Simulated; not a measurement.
# Abstraction of Cl: GeH2Cl2 + SnH3 → GeH2Cl + SnH3Cl

Species: GeH2Cl2 (dichlorogermane) `[Cl][GeH2][Cl]`, singlet; SnH3 `[SnH3]`, doublet; GeH2Cl `[Cl][GeH2]`, doublet; SnH3Cl `[Cl][SnH3]`, singlet. A radical takes Cl: the energy is the difference in strength between the Ge–Cl bond broken and the Sn–Cl bond made.

Shapes, held fixed at every level: PBE0-D4/def2-TZVP. Programs: an electronic-structure code. The zero-point and thermal change to 298 K, harmonic and unscaled (PBE0-D4/def2-TZVP), is +0.1 kJ/mol.

| level | kind | ΔH(298 K) (kJ/mol) | less CCSD(T)/def2-TZVPP | core time (sum over the molecules) |
| --- | --- | --- | --- | --- |
| HF/def2-SVP | Hartree–Fock | +19.1 | -4.9 | – |
| r2SCAN-D4/def2-TZVPP | meta-GGA | +17.3 | -6.7 | 32 s |
| BHLYP-D4/def2-TZVPP | global hybrid | +15.9 | -8.1 | 17 s |
| PBE0-D4/def2-TZVPP | global hybrid | +17.7 | -6.3 | 16 s |
| r2SCAN0-D4/def2-TZVPP | global hybrid | +19.1 | -4.9 | 31 s |
| B2PLYP/def2-TZVPP | double hybrid | +17.4 | -6.6 | 25 s |
| CCSD(T)/def2-SVP | coupled cluster or CI | +27.8 | +3.8 | 9.7 s |
| CCSD(T)/def2-TZVPP | coupled cluster or CI | +24.0 | 0.0 | 87 s |

The highest level, CCSD(T)/def2-TZVPP, gives ΔH(298 K) = +24.0 kJ/mol; the levels span +15.9 to +27.8. The column of differences is taken from that level and isn't an error. No measured value is set beside it here. Open shells run unrestricted. For atoms past krypton def2 sets carry core potentials with scalar relativity. Relativity is left out for Ge. Outer-core shells of Ge, Sn are correlated in most correlated rows, in sets that cover them unevenly. Core time is wall time times threads, on shared x86 and Arm servers, and rough.

Run times: 32 timed runs behind this (inputs of 4 to 5 atoms) needed 0.65 to 32 s of wall time each (median 3 s), on 2 threads (processor not recorded). For example: CCSD(T)/def2-SVP single point (4 runs), 0.65 to 2.4 s each; BHLYP-D4/def2-TZVPP single point (4 runs), 1.1 to 4 s each; r2SCAN-D4/def2-TZVPP single point (4 runs), 1.9 to 7.5 s each; PBE0-D4/def2-TZVP vibrational analysis (4 runs), 15 to 32 s each. The times give a sense of scale, and aren't a controlled comparison. The program was a development build.
